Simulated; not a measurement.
System: sum formula H2OF, net charge -1, singlet state. It need not be the lowest isomer of its formula. 
Structure (B3LYP-D3(BJ)/def2-TZVP minimum search):
```
O
H 1 0.9617
H 1 1.0827 2 101.89
F 3 1.3470 2 139.33 1 -180.00
```
Charge -1, spin multiplicity 1.

Basis-set convergence of Hartree-Fock and MP2 correlation energies (hartree) with the program. Cores are frozen in the correlated levels unless marked. Spin-orbit coupling is left out. Non-relativistic.

| basis | functions | E(HF) | E(corr, MP2) |
|---|---|---|---|
| aug-cc-pVDZ | 64 | -175.50467 | -0.46459 |
| aug-cc-pVTZ | 138 | -175.54705 | -0.57169 |
| aug-cc-pVQZ | 252 | -175.55883 | -0.61111 |

Extrapolating the two largest sets (X = 3 and 4) as X^-3: E(corr) = (64·(-0.61111) - 27·(-0.57169))/37 = -0.6399 Eh, an estimate of the basis-set limit. The largest set recovers 95.5 % of it, the smallest 72.6 %.
